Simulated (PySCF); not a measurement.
## Correlation energy of Re²⁺ (rhenium, charge +2)

[Xe] 4f14 5d5, high-spin 6S determinant. Calculation: PySCF 2.14, in aug-cc-pwCVTZ-PP with ECP60MDF (8s8p7d4f3g, 122 functions); a scalar-relativistic core potential. Frozen: 5s2 5p6; 5 electrons correlated.

| level | correlation energy (mhartree) |
| --- | --- |
| CCSD | -61.49 |
| (T) | -0.86 |
| CCSD(T) | -62.35 |

Diagnostics: T1 = 0.00049, D1 = 0.0007, largest double amplitude 0.018.

Cost of the coupled-cluster step: 22 s of wall time on 1 thread of AMD EPYC 9R45 96-Core Processor (shared host), for 5 correlated electrons.

Iterations:

```
CC2 = 0
CCSD nocc = (np.int64(5), np.int64(0)), nmo = (118, 118)
frozen orbitals [[0, 1, 2, 3], [0, 1, 2, 3]]
max_cycle = 100
direct = 0
conv_tol = 1e-08
conv_tol_normt = 1e-06
diis_space = 8
diis_start_cycle = 0
Init t2, MP2 energy = -0.0558584649677916
Init E_corr(UCCSD) = -0.0558584649711573
cycle = 1  E_corr(UCCSD) = -0.0608239577087434  dE = -0.00496549274  norm(t1,t2) = 0.0144851
cycle = 2  E_corr(UCCSD) = -0.0613717492788351  dE = -0.00054779157  norm(t1,t2) = 0.003227
cycle = 3  E_corr(UCCSD) = -0.0614988394721483  dE = -0.000127090193  norm(t1,t2) = 0.001128
cycle = 4  E_corr(UCCSD) = -0.0614876338072955  dE = 1.12056649e-05  norm(t1,t2) = 0.000129428
cycle = 5  E_corr(UCCSD) = -0.0614878705806665  dE = -2.36773371e-07  norm(t1,t2) = 1.44479e-05
cycle = 6  E_corr(UCCSD) = -0.0614878791027471  dE = -8.52208062e-09  norm(t1,t2) = 1.24012e-06
cycle = 7  E_corr(UCCSD) = -0.0614878802692379  dE = -1.16649078e-09  norm(t1,t2) = 1.11628e-07
UCCSD converged
E(UCCSD) = -77.10425689939451  E_corr = -0.06148788026923788
UCCSD(T) correction = -0.000859020578185203
```
